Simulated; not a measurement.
Gas-phase electronic energies from the program, PBE0-D4/def2-TZVP geometries. CBS: MP2 limit from def2 TZ/QZ plus the TZ coupled-cluster correction, frozen cores. This one scheme is used for every species. Functionals use def2-TZVPP. B3LYP here is the variant with VWN-RPA as its local correlation; programs differ in this. For Ge outer-core shells are correlated without core-valence functions, which leaves a few kJ/mol of doubt a bond. Scalar relativity is left out up to krypton. One conformer a species, not always the lowest.

`[CH3][GeH2][SiH2]Cl` + `NBO` → `NBO[SiH2]Cl` + `[CH3][GeH3]`  (cleavage of the Si–Ge bond)

`[CH3][GeH2][SiH2]Cl`:

Z-matrix (Å, degrees):
```
C
Ge 1 1.956
H 1 1.090 2 110.1
H 1 1.090 2 110.3 3 -120.2
H 1 1.090 2 109.8 3 120.0
Si 2 2.380 1 110.1 3 -177.3
H 2 1.543 1 110.5 3 62.1
H 2 1.540 1 110.3 3 -57.3
Cl 6 2.069 2 108.2 1 52.5
H 6 1.485 2 113.0 1 171.5
H 6 1.486 2 112.0 1 -65.3
```

`NBO`:

```xyz
7

N    -0.844   -0.382    0.532
B     0.283    0.266    0.020
O     0.780   -0.138   -1.193
H    -1.306   -1.132    0.047
H    -1.258   -0.136    1.411
H     0.795    1.158    0.642
H     1.551    0.364   -1.458
```

`NBO[SiH2]Cl`:

Cartesian coordinates in Å:
```
N -2.021 0.295 -0.723
B -0.667 0.490 -0.470
O 0.064 -0.538 0.087
Si 1.609 -0.592 0.598
Cl 1.748 0.126 2.515
H -2.603 1.003 -1.131
H -2.497 -0.564 -0.502
H -0.146 1.537 -0.743
H 2.031 -2.006 0.618
H 2.483 0.250 -0.249
```

`[CH3][GeH3]`:

```xyz
8

C     0.980    0.045    0.334
Ge   -0.867   -0.040   -0.295
H     1.007    0.091    1.423
H     1.531   -0.838    0.008
H     1.475    0.931   -0.065
H    -1.570   -1.287    0.270
H    -0.908   -0.109   -1.832
H    -1.646    1.208    0.158
```

Problem. Is it downhill or uphill in electronic energy at CCSD(T)/CBS, and by how much? (Best estimate.)

Solution. The program gave: Downhill: ΔE = -90.0 kJ/mol.

Problem. What do these levels give: B3LYP-D4, ωB97M-V, B2PLYP, r2SCAN, PBE0, HF/def2-TZVPP, MP2/def2-TZVPP, CCSD(T)/def2-TZVPP, SCS-MP2/def2-QZVPP, HF/CBS(def2), MP2/CBS(def2), CCSD/CBS(def2)? (Estimate.)

Solution. Computed: B3LYP-D4 -89.5, ωB97M-V -92.1, B2PLYP -95.3, r2SCAN -87.8, PBE0 -77.5, HF/def2-TZVPP -115.6, MP2/def2-TZVPP -94.8, CCSD(T)/def2-TZVPP -91.9, SCS-MP2/def2-QZVPP -99.4, HF/CBS(def2) -118.3, MP2/CBS(def2) -92.8, CCSD/CBS(def2) -92.6 kJ/mol.

Largest T1 diagnostic among the species: 0.012.

In def2-TZVPP, CCSD(T) changes the Hartree–Fock value by +23.7 kJ/mol (the triples alone add +2.7 kJ/mol) and MP2 changes it by +20.8 kJ/mol. From PBE to PBE0 (25 % exact exchange), in def2-TZVPP and without D4, ΔE moves by −6.9 kJ/mol.

Wall times of runs on species here (7 to 11 atoms): PBE0-D4/def2-TZVPP single point (4 runs), 1.8 to 4.2 s each on 2 to 4 threads; CCSD(T)/def2-QZVPP single point, 6.5 s on one NVIDIA H100 GPU, with 2 threads; B97M-V/def2-TZVPP single point (3 runs), 3.8 to 15 s each on 2 to 4 threads; MP2/def2-QZVPP single point (3 runs), 18 to 33 s each on 2 to 4 threads; PBE0-D4/def2-TZVP relaxation (4 runs), 9.5 to 46 s each on 2 to 4 threads; CCSD(T)/def2-TZVPP single point (4 runs), 18 s to 3.8 min each on 2 to 4 threads. The processor was Arm Neoverse V1 (where recorded). Some hosts and some GPUs were shared with other jobs. The program was a development build.
